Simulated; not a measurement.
Values are calculated unless marked as measured or tabulated.
All-electron atom: Ti2+ in [Ar] 3d2.

Level of theory: scalar-relativistic Kohn-Sham, PBE, spin-polarised, spherical densities, finite nucleus; open shells are filled with parallel spins first; Fermi nuclear charge, rms radius 3.5921 fm (a radial shooting solver on a logarithmic mesh with Libxc functionals).

Energy parts (eV):
| part | energy |
|---|---|
| total | -23206.595 |
| kinetic | 23402.720 |
| electron-nucleus | -54857.514 |
| Hartree | 9381.080 |
| exchange-correlation | -1132.882 |

Orbitals (lengths in bohr, moments of r in powers of bohr; r(max) is where P^2 peaks; r(90%) holds 90 % of the orbital's charge):
orbital,occ.,eigenvalue (eV),r(max),r(90%)
1s up,1,-4884.913,0.04555,0.124
1s down,1,-4884.930,0.04555,0.124
2s up,1,-552.9242,0.2689,0.505
2s down,1,-552.3414,0.2688,0.505
2p up,3,-460.2125,0.2196,0.477
2p down,3,-459.7642,0.2195,0.476
3s up,1,-79.3171,0.8701,1.51
3s down,1,-77.4026,0.8698,1.51
3p up,3,-55.5329,0.9028,1.67
3p down,3,-53.6274,0.9022,1.67
3d up,2,-20.4062,0.9730,2.42
3d down,0,-18.5960,0.9743,2.46

The highest occupied level is 3d up at -20.406 eV. Spin moment in Bohr magnetons: 2. The spin density at the nucleus is -0.5190 e/bohr^3 (1s 0.0025, 2s -0.5625, 3s 0.0410). The density falls to 0.001 e/bohr^3 at r = 3.14 bohr. For comparison, the ionisation energy in NIST's Atomic Spectra Database is 27.492 eV (measured). In exact Kohn-Sham theory the highest level is minus the ionisation energy, but local and semilocal functionals leave it too shallow, through self-interaction and a potential that decays too fast; potentials with the right tail come closer. Summed over all electrons, <r^2> = 16.65 bohr^2, which gives a Langevin (diamagnetic) susceptibility term of -13.2 x 10^-6 cm^3/mol. The electron density at the nucleus is 8539 e/bohr^3 (large components only).

Cost: the run behind this took 0.14 s of wall time on one thread (processor not recorded).
